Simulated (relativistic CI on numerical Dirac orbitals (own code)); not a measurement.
Method of calculation: Dirac-Coulomb-Breit CI, orbitals from a KLI potential per configuration, a model potential for QED, unscaled Slater integrals (own radial code, finite nucleus).

The strongest absorption lines from the ground level of an ion, among the configurations computed and to levels below about 24200 eV (vacuum wavelength in Å, gf): 0.5163 (0.08), 0.5264 (0.063), 0.5734 (6.6e-06), 0.6602 (0.26), 0.6940 (1.9e-05), 0.7017 (0.27), 3.0420 (0.38), 42.633 (0.0077).

Task: Which ion is it?
A. Th⁸⁴⁺
B. Rf¹⁰⁰⁺
C. Th⁸⁶⁺
D. Th⁸⁸⁺

Result: C. Th⁸⁶⁺ has 4 electrons and the ground level 2s² ¹S0; the strongest line goes to 2s2p ¹P°1. The pattern of lines fixes the number of electrons, and along that sequence the line energies rise steadily with the charge (about as its square where n changes within one kind of shell, about linearly where n is kept but much faster in heavy ions where fine structure, which grows about as Z⁴, sets the gap, and irregularly where shells cross), which fixes Z. Configurations outside the model, such as inner-shell arrays, can give stronger lines. At this charge energies of transitions that change n are usually good to better than 1 %, and those within a shell (Δn = 0) to a few per cent.

LS names give the leading component of a level, which can be under half, so a name can repeat, a term be missing and a line seem to break the LS rules.

Time and hardware: the calculation behind this took 0.35 s of wall time on one thread (processor not recorded).
